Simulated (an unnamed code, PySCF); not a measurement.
Gas-phase reaction (SMILES): CC(=O)O[Si](F)(F)F + O (H2O) → O[Si](F)(F)F [trifluoro(hydroxy)silane] + CC(=O)O; water cleaves one Si-O bond, a model of a ligand-exchange step.

Geometries: B3LYP-D3(BJ)/def2-TZVP minima from the unnamed code, one conformer each, not searched for the lowest. Valence correlation only, unless marked. No spin-orbit coupling. No relativistic terms. Basis-set limits of correlation are two-point, X^-3; Hartree-Fock from the larger set. [CCSD(T)-MP2]/basis is that difference in the basis named. Thermal terms are rigid-rotor harmonic-oscillator values from B3LYP-D3(BJ) frequencies (unnamed code or PySCF) at 298.15 K and 1 atm. 1 Eh = 627.5095 kcal/mol.

```
species             E, RI-MP2/CBS(aug-cc-pV(T+d)Z,aug-cc-pV(Q+d)Z)+[CCSD(T)-MP2]/aug-cc-pV(T+d)Z (unnamed code) (Eh)  E, B3LYP-D3(BJ)/def2-TZVPD (unnamed code + dftd3) (Eh)  H - E (Eh)  G - E (Eh)
------------------  ------------------------------------------------------------------------------------------  ------------------------------------------------  ----------  ----------
CC(=O)O[Si](F)(F)F                                                                                  -816.98806                                        -818.04823     0.07134     0.02644
O (H2O)                                                                                              -76.37791                                         -76.46738     0.02495     0.00353
O[Si](F)(F)F                                                                                        -664.50063                                        -665.32541     0.03005    -0.00588
CC(=O)O                                                                                             -228.87321                                        -229.19823     0.06706     0.03441
```

Question: Work out ΔE and ΔH, ΔG, ΔS and the equilibrium constant at 298.15 K at the first level, then ΔH at the second.

Answer: 
1. ΔE = [(-664.50063) + (-228.87321)] - [(-816.98806) + (-76.37791)] = -0.00787 Eh = -4.9 kcal/mol at RI-MP2/CBS(aug-cc-pV(T+d)Z,aug-cc-pV(Q+d)Z)+[CCSD(T)-MP2]/aug-cc-pV(T+d)Z.
2. The terms H - E add up to 0.00082 Eh, so ΔH = (-0.00787 + (0.00082))×627.5095 = -4.4 kcal/mol.
3. The terms G - E add up to -0.00144 Eh, so ΔG = -5.8 kcal/mol, and ΔS = (0.00082 - (-0.00144))×627509.5/298.15 = 4.8 cal/(mol K).
4. log10 K = -ΔG/(RT ln 10) = 4.3, with RT ln 10 = 1.3642 kcal/mol.
5. At B3LYP-D3(BJ)/def2-TZVPD the same steps give ΔE = -5.0 and ΔH = -4.5 kcal/mol, a shift of -0.1 from the first level.
6. These values are not checked against measurement here, since the tables used lack a sound gas-phase enthalpy of formation for at least one species.
